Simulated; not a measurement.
`O[SiH]1C[Se]1` + `[SiH3][Al]1[O][SiH2]1` → `[SiH3][SiH]1C[Se]1` + `[OH][Al]1[O][SiH2]1`  (redistribution)

Gas-phase electronic energies from the program, PBE0-D4/def2-TZVP geometries. CBS: MP2 limit from def2 TZ/QZ plus the TZ coupled-cluster correction, frozen cores. DFT in def2-TZVPP. B3LYP here is the variant with VWN-RPA as its local correlation; programs differ in this. For Se outer-core shells are correlated without core-valence functions, which leaves a few kJ/mol of doubt a bond. Scalar relativity is left out up to krypton. Each species was taken in one conformer, which may not be the lowest.

Task: Is it downhill or uphill in electronic energy at CCSD(T)/CBS, and by how much? (Best estimate.)

Result: the program gave: Downhill: ΔE = -8.8 kcal/mol.

Task: What do these levels give: PBE-D4, r2SCAN-D4, PBE0-D4, B3LYP-D4, ωB97X-V, MP2/def2-TZVPP, SCS-MP2/def2-TZVPP, CCSD/def2-TZVPP, MP2/def2-QZVPP, SCS-MP2/def2-QZVPP, HF/CBS(def2), MP2/CBS(def2)? (Estimate.)

Result: The calculation gave: PBE-D4 -7.8, r2SCAN-D4 -8.1, PBE0-D4 -7.8, B3LYP-D4 -8.3, ωB97X-V -8.1, MP2/def2-TZVPP -10.0, SCS-MP2/def2-TZVPP -9.3, CCSD/def2-TZVPP -8.2, MP2/def2-QZVPP -10.2, SCS-MP2/def2-QZVPP -9.5, HF/CBS(def2) -6.5, MP2/CBS(def2) -10.3 kcal/mol.

Largest T1 diagnostic among the species: 0.016.

The D4 term adds −0.9 kcal/mol with B3LYP and −0.5 kcal/mol with PBE0; it sums over pairs of atoms, weighted by their polarisabilities, and B3LYP, whose exchange is more repulsive, gets the larger term. In def2-TZVPP, CCSD(T) changes the Hartree–Fock value by −1.9 kcal/mol (the triples alone add −0.2 kcal/mol) and MP2 changes it by −3.5 kcal/mol.

Wall times of runs on species here (7 to 10 atoms): PBE-D4/def2-TZVPP single point (4 runs), 1.2 to 3.7 s each; B3LYP-D4/def2-TZVPP single point (4 runs), 1.9 to 6.5 s each; r2SCAN-D4/def2-TZVPP single point (4 runs), 2.2 to 7.5 s each; MP2/def2-QZVPP single point (4 runs), 8 to 29 s each; PBE0-D4/def2-TZVP relaxation (4 runs), 14 to 38 s each; PBE0-D4/def2-TZVP vibrational analysis (3 runs), 46 s to 2.8 min each. They ran on 2 to 4 threads of Arm Neoverse V1 or Intel Xeon 6975P-C. The hosts were shared, and the program was a development build.
